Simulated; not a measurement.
Task: These are the eigenvalues of the occupied orbitals of an atom or ion with whole-number occupations (Ry). All-electron calculation, non-relativistic Kohn-Sham, PBE, spin-polarised, spherical densities, point nucleus. Program: a radial shooting solver on a logarithmic mesh with Libxc functionals.

1s up: -8119.223
1s down: -8119.223
2s up: -1464.058
2s down: -1464.030
2p up: -1420.294
2p down: -1420.272
3s up: -412.4868
3s down: -412.4740
3p up: -390.9200
3p down: -390.9078
3d up: -350.7060
3d down: -350.6872
4s up: -143.2141
4s down: -143.1946
4p up: -133.0802
4p down: -133.0588
4d up: -114.1781
4d down: -114.1518
4f up: -87.93285
4f down: -87.90597
5s up: -66.28336
5s down: -66.14055
5p up: -61.90281
5p down: -61.75933
5d up: -53.97622

Which element is it, and in what charge state? The configuration may be excited. Open shells, if any, are filled with parallel spins first.

Result: Z = 96, curium, charge +27: Cm27+ in [Xe] 4f14 5d1. The list shows which subshells hold electrons but not how many an open one holds; the 1s level, -4059.6 hartree, gives Z - s = 90.1 by -(Z - s)^2/2, which with screening narrows Z to a few neighbours, and the depths of the outer levels then fix element, charge and occupations together.

Timing: the calculation behind this took 0.22 s on one thread (processor not recorded).
